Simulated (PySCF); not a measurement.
Spectra and structures to be paired. Method used: TDDFT CAM-B3LYP/def2-SVPD, vertical, gas phase, core orbitals frozen in the response (PySCF 2.14.0, density-fitted response routines). Geometries: GFN2-xTB; one conformer of each isolated species. Triplets are in the Tamm–Dancoff approximation.

A. `FCc1ccc(=S)oc1`
B. `CC1=CC=C(C(=O)F)S1`
C. `S1[C@@H](C#C)[C@@H](F)C(C1)=O`
D. `O=C1OC[C@](F)(CCl)O1`
E. `F[SiH2][C@](F)(Cl)C[SiH3]`

Lowest singlet levels (six at most, fewer where fewer were computed) with oscillator strengths:

1. 7.15 eV (f 0.000); 7.47 eV (f 0.003); 7.59 eV (f 0.005); 8.54 eV (f 0.004); 8.60 eV (f 0.017); 8.64 eV (f 0.014); T1 6.67 eV
2. 2.83 eV (f 0.000); 3.76 eV (f 0.215); 4.67 eV (f 0.001); 4.84 eV (f 0.265); 6.12 eV (f 0.012); 6.27 eV (f 0.042); T1 2.18 eV
3. 4.28 eV (f 0.000); 5.11 eV (f 0.004); 5.29 eV (f 0.003); 6.25 eV (f 0.005); 6.35 eV (f 0.026); 6.45 eV (f 0.002); T1 3.75 eV
4. 6.76 eV (f 0.013); 7.10 eV (f 0.014); 7.27 eV (f 0.025); 7.86 eV (f 0.009); 7.87 eV (f 0.050); 8.25 eV (f 0.030); T1 6.05 eV
5. 4.81 eV (f 0.287); 5.18 eV (f 0.087); 5.48 eV (f 0.000); 6.30 eV (f 0.000); 6.52 eV (f 0.000); 6.84 eV (f 0.000); T1 3.11 eV

Task: Match each spectrum to its molecule.

Result: 1 = D, 2 = A, 3 = C, 4 = E, 5 = B.
- A: S1 at 2.83 eV, HOMO-1→LUMO (88%), HOMO-1→LUMO+1 (10%); Löwdin shares by element: HOMO sulfur 42%, carbon 31% or more (atoms not listed hold the other 27%); LUMO carbon 50% or more, sulfur 17% (atoms not listed hold the other 33%); HOMO -7.75 and LUMO -1.41 eV.
- B: S1 at 4.81 eV, HOMO→LUMO (90%); Löwdin shares by element: HOMO carbon 73% or more (atoms not listed hold the other 27%); LUMO carbon 46% or more, sulfur 14% (atoms not listed hold the other 40%); HOMO -8.66 and LUMO -1.11 eV; point group Cs, 4 of its 6 listed states under f = 0.0005.
- C: S1 at 4.28 eV, HOMO-1→LUMO (65%), HOMO→LUMO (15%), HOMO-3→LUMO (10%); Löwdin shares by element: HOMO sulfur 64%, carbon 20% or more (atoms not listed hold the other 16%); LUMO carbon 48% or more, oxygen 27% (atoms not listed hold the other 25%); HOMO -8.59 and LUMO -0.35 eV.
- D: S1 at 7.15 eV, HOMO→LUMO+3 (31%), HOMO-2→LUMO+3 (26%), HOMO-1→LUMO+3 (8%); Löwdin shares by element: HOMO (one of a set within 0.03 eV) oxygen 44% or more, chlorine 31%, carbon 6% or more (atoms not listed hold the other 19%); LUMO chlorine 39%, carbon 25% or more, oxygen 7% or more (atoms not listed hold the other 29%); HOMO -10.79 and LUMO 0.63 eV.
- E: S1 at 6.76 eV, HOMO→LUMO+1 (67%), HOMO→LUMO (17%); Löwdin shares by element: HOMO chlorine 53%, carbon 16% or more, silicon 10% or more, fluorine 6% or more; LUMO silicon 33% or more, hydrogen 22% or more, carbon 9% or more (atoms not listed hold the other 36%); HOMO -9.91 and LUMO 0.45 eV.

Timing: 5 timed runs behind this (TDDFT CAM-B3LYP/def2-SVPD; inputs of 13 to 14 atoms) took 92 s to 2.3 min of wall time each (median 96 s), on one thread of Arm Neoverse N1 (where recorded). Some hosts were shared, so the times are rough.
